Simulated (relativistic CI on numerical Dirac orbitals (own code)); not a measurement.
**Inner-shell lines of No76+**

Calculated at this level of theory: Dirac-Coulomb-Breit CI, orbitals from a KLI potential per configuration, model QED (radiative potential, 1s self-energy scaled to tabulated hydrogen-like ionisation energies), unscaled Slater integrals (own radial code, finite nucleus).

Configurations in the expansion (outside the closed core 2s2 2p6 3s2 3p6): 1s2 3d8, 1s 3d8 4p. Levels of other configurations are missing.

The table holds the strongest lines. The upper levels have an inner-shell vacancy. Auger decay, open to those above the ionisation limit, is not computed, and radiative decays to configurations outside the model are missing too. Absolute energies can be off by a few tenths of a per cent, so close lines can change order. LS names give the leading component, which can be well under half, for lower levels too. Brackets number the levels in order of energy.

```csv
λ (Å),Upper,Lower,A (s⁻¹),gA (s⁻¹)
0.0834205,1s 3d8 4p 3G°_5 [10],1s2 3d8 3F_4 [1],2.60e+15,2.86e+16
0.0834195,1s 3d8 4p 5D°_4 [11],1s2 3d8 3F_4 [1],2.32e+15,2.08e+16
0.0834174,1s 3d8 4p 3D°_3 [12],1s2 3d8 3F_4 [1],2.62e+15,1.84e+16
0.0834146,1s 3d8 4p 3H°_5 [24],1s2 3d8 1G_4 [6],2.62e+15,2.88e+16
0.0834135,1s 3d8 4p 5G°_4 [20],1s2 3d8 3F_3 [4],2.56e+15,2.30e+16
0.0834101,1s 3d8 4p 3F°_4 [29],1s2 3d8 1G_4 [6],2.30e+15,2.07e+16
0.0830713,1s 3d8 4p 3G°_5 [40],1s2 3d8 3F_4 [1],5.85e+15,6.43e+16
0.0830703,1s 3d8 4p 3P°_2 [49],1s2 3d8 1D_2 [2],5.01e+15,2.50e+16
0.0830691,1s 3d8 4p 3D°_3 [42],1s2 3d8 3F_4 [1],3.19e+15,2.23e+16
0.0830691,1s 3d8 4p 3D°_3 [50],1s2 3d8 1D_2 [2],5.02e+15,3.52e+16
0.0830691,1s 3d8 4p 3F°_4 [43],1s2 3d8 3F_4 [1],4.51e+15,4.06e+16
0.0830636,1s 3d8 4p 3P°_2 [74],1s2 3d8 3P_2 [5],4.75e+15,2.38e+16
0.0830635,1s 3d8 4p 3D°_3 [75],1s2 3d8 3P_2 [5],2.71e+15,1.89e+16
0.0830629,1s 3d8 4p 3G°_4 [66],1s2 3d8 3F_3 [4],4.42e+15,3.98e+16
0.0830628,1s 3d8 4p 1H°_5 [83],1s2 3d8 1G_4 [6],5.58e+15,6.13e+16
0.0830621,1s 3d8 4p 3F°_3 [67],1s2 3d8 3F_3 [4],3.50e+15,2.45e+16
0.0830613,1s 3d8 4p 3D°_2 [87],1s2 3d8 3P_1 [7],4.40e+15,2.20e+16
0.0830579,1s 3d8 4p 1G°_4 [89],1s2 3d8 1G_4 [6],4.05e+15,3.64e+16
0.0830539,1s 3d8 4p 3F°_2 [96],1s2 3d8 3F_2 [8],3.97e+15,1.99e+16
0.0830528,1s 3d8 4p 3G°_3 [97],1s2 3d8 3F_2 [8],5.06e+15,3.54e+16
```

The calculation behind this took 0.17 s (wall time) on one thread (processor not recorded).
